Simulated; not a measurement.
Relaxed structures of C2H2OSe, closed shell (PBE0-D4/def2-TZVP; forces vanish, vibrations not checked; lower isomers may exist, and structures with a doubtful reference or unclear bonds are left out; Å). Program: an electronic-structure code. Basis: def2-TZVPP. Cores are frozen in the correlated methods. Filled d shells of the heavier atoms are correlated. The def2 sets are not built for correlating such inner shells, so the correlated values are less sure here.

(1) Rank them by CCSD(T) energy, lowest first, and give each one's height above the lowest. Links in brackets join atoms within 1.22 times the sum of their covalent radii (1.1 for two metals). (An estimate is asked for; the value comes from the calculation.)
A.
C₂H₂OSe ([OH2][C][C][Se])
```
6
angstrom
O 1.9960 -0.4712 -0.2905
C 0.8416 0.2456 0.4227
C -0.3134 -0.0944 -0.0286
Se -1.9565 -0.3935 -0.4482
H 2.7106 -0.5346 0.3575
H 1.7440 -1.3652 -0.5848
```
B.
C₂H₂OSe ([CH][O][C][SeH])
```
6
angstrom
O 0.7466 -0.0222 0.0078
C 1.7341 -0.7596 -0.3470
C -0.2376 0.7750 -0.1594
Se -1.8631 -0.1514 0.1054
H 2.3030 -0.9185 0.5951
H -2.6401 1.0716 -0.1175
```
C.
C₂H₂OSe ([OH][C][C][SeH])
```
6
angstrom
O 1.9862 -0.5077 -0.2997
C 0.7114 -0.3076 -0.1482
C -0.4743 -0.1033 -0.0971
Se -2.2864 0.0034 0.0048
H 2.4224 -0.5597 0.5598
H -2.3592 1.4750 -0.0196
```
D.
C₂H₂OSe ([O][C][CH][SeH])
```
6
angstrom
O 1.5182 -0.8654 -1.0824
C 0.8140 -0.3048 -0.3598
C -0.0072 0.3195 0.4493
Se -1.8481 -0.0703 0.2174
H 0.3599 0.9692 1.2295
H -2.1682 1.0636 -0.6715
```

No T1 diagnostic of these runs exceeds 0.030. The T1 diagnostic is large here, which may signal multireference character or strong orbital relaxation, so CCSD(T) is less sure. The restricted Hartree–Fock reference is unstable towards an unrestricted one at one or more of these structures.

Results:

(1) The calculation gives: D (0.0 kJ/mol), C (139.2 kJ/mol), A (371.0 kJ/mol), B (496.2 kJ/mol). Heights count from the lowest.

For scale, one of the runs: CCSD(T)/def2-TZVPP, 169 basis functions, launched by `dft run in.yaml --threads 2 --pin off --events-out ev --progress --plain --max-ram 4352MiB`. The run took 23 s on 2 CPU threads of an AMD EPYC 9R45 (shared host), with 1.5 GiB of host memory at its peak.
